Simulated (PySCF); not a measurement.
H₃AlF₂S (SMILES S.[F][AlH][F]), singlet, at a GFN2-xTB geometry (such geometries of metal compounds can be far from the true shape), with bond 7-5 at 1.4 times its length.

The PySCF input:
```python
from pyscf import gto, scf, mcscf
import numpy

mol = gto.M(
    atom='''
Al    0.299229   -0.607966   -0.635772
H    -0.212924   -2.015694   -0.686163
F     1.738864   -0.319848    0.138334
F    -0.227453    0.496343   -1.749853
S    -1.039392    0.402439    1.279795
H    -0.005410    0.283263    2.110709
H    -0.485928    2.090949    0.702505
''',
    basis='6-31g',
    charge=0,
    spin=0,
    verbose=4,
)

mf = scf.RHF(mol)
mf.kernel()
mc = mcscf.CASSCF(mf, 4, 6)
mc.kernel()
occ = numpy.linalg.eigvalsh(mc.fcisolver.make_rdm1(mc.ci, mc.ncas, mc.nelecas))[::-1]
ss = mc.fcisolver.spin_square(mc.ci, mc.ncas, mc.nelecas)[0]
print('natural occupations', occ.round(4), ' <S^2>', round(ss, 4))
```

**Question.** Predict the SCF-reference Mulliken (on the basis functions themselves) charges in atom order from CASSCF(6,4)/6-31G (PySCF).

**Answer.** Al1 1.53, H2 -0.28, F3 -0.68, F4 -0.68, S5 -0.23, H6 0.12, H7 0.22

**Question.** What is the computed natural occupations of the active orbitals (CASSCF(6,4)/6-31G)?

**Answer.** 2.00, 2.00, 1.88, 0.12

**Question.** Give the SCF-reference HOMO-LUMO gap at the level CASSCF(6,4)/6-31G.

**Answer.** 12.04 eV

**Question.** What is the computed SCF-reference dipole moment (CASSCF(6,4)/6-31G)?

**Answer.** 3.11 D

**Question.** Estimate the total energy that CASSCF(6,4)/6-31G returns for this input.

**Answer.** -840.049433 Ha

**Question.** What is the computed nuclear repulsion energy (CASSCF(6,4)/6-31G)?

**Answer.** 214.6884 Eh
